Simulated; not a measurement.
Consider the formal exchange of groups at a B–B bond: `OBBS` + `CC(C)F` → `CC(C)BO` + `FBS`.

Isolated molecules relaxed with PBE0-D4/def2-TZVP; ΔE leaves out vibrations. CCSD(T)/CBS adds triple-zeta CCSD(T) − MP2 to the extrapolated MP2 energy (def2 sets, frozen cores). This one scheme is used for every species. DFT in def2-TZVPP. Each species was taken in one conformer, which may not be the lowest.

CCSD(T)/CBS gives -202.6 kJ/mol.

Problem. Another level gave -197.4 kJ/mol. Which?
A. revPBE/def2-TZVPP
B. revPBE-D4/def2-TZVPP
C. MP2/def2-TZVPP
D. CAM-B3LYP-D4/def2-TZVPP

Solution. D. CAM-B3LYP-D4 -197.4, revPBE-D4 -191.3, MP2/def2-TZVPP -216.6, revPBE -185.3 kJ/mol.

Largest T1 diagnostic among the species: 0.016.

Leaving LDA and LC-ωPBE aside and taking each functional with its dispersion term where it has one, the values, not all of them listed here, spread over 13.9 kJ/mol, from PBE-QIDH to PBE-D4. LDA lies −7.9 kJ/mol from PBE without D4. From PBE to PBE0 (25 % exact exchange), in def2-TZVPP and without D4, ΔE moves by −4.6 kJ/mol.

CCSD(T)/CBS has its own doubt, a few kJ/mol and more with outer-core shells, so smaller differences from it don't rank the levels.

Wall-clock times of runs on species here (5 to 14 atoms): revPBE-D4/def2-TZVPP single point (4 runs), 0.55 to 2.3 s each; PBE0-D4/def2-TZVP vibrational analysis (4 runs), 15 s to 3.2 min each. They ran on 2 to 4 threads of Arm Neoverse V1 or Arm Neoverse V2 (where recorded). Some hosts were shared, so the times are rough. The program was a development build.
